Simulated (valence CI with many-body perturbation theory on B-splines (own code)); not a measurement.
Rf81+ in three bases

Computed by relativistic CI+MBPT: five valence electrons over a frozen Dirac-Fock core [Ar], radial functions for each j: 7 s, 7 p, 8 d, 6 f, 4 g, 1 h, with the one-electron correlation potential Σ1 (screened to all orders), the two-electron term Σ2, the three-electron term Σ3, Breit, model QED; selected single and double excitations, second order for the rest, scaled by the run's own slope (own B-spline code, finite nucleus).

The last digits are not significant, and no measured levels were compared; by estimate large intervals hold to a few tenths of a per cent, small ones and those within an open d or f shell to about a per cent. The list stops below the first excitations out of the core. Only levels of the ground parity were solved; by the run's estimate the other parity begins above the list, which can be wrong where configurations are misplaced.

The reference run has the lowest level (3d3/2^4 3d5/2) J=5/2 and an ionisation energy of 11179.3 eV. Its largest variational space holds 19995 state functions.

Levels are named by their leading jj configuration (3d3/2^4 stands for four electrons in 3d with j = 3/2), which in mixed levels can hold well under half, so a name can repeat and another be missing. Letters in brackets count levels of one name in rising energy.

Changed runs:
A. basis 6 s, 6 p, 5 d, 5 f, 1 g
B. basis 5 s, 5 p, 4 d, 4 f

Excitation energies of the reference run in cm⁻¹, and shifts in cm⁻¹:

```csv
Level,Reference,A,B
(3d3/2^3 3d5/2^2) J=5/2 [a],2692330,-321,-674
(3d3/2^3 3d5/2^2) J=11/2,2806600,+177,+324
(3d3/2^3 3d5/2^2) J=7/2 [a],2814550,-116,+82
(3d3/2^3 3d5/2^2) J=3/2,2856250,-145,+19
(3d3/2^3 3d5/2^2) J=9/2,2898600,-63,+552
(3d3/2^3 3d5/2^2) J=5/2 [b],2962130,-74,+863
(3d3/2^3 3d5/2^2) J=7/2 [b],3009590,-31,+904
(3d3/2^3 3d5/2^2) J=1/2,3047340,+107,+1226
Ionisation energy (eV),11179.3,-0.08,-0.2
```

Timing: 3 timed runs behind this took 17 to 32 s of wall time each, on one thread of Arm Neoverse V1. The hosts were shared, so the times are rough.
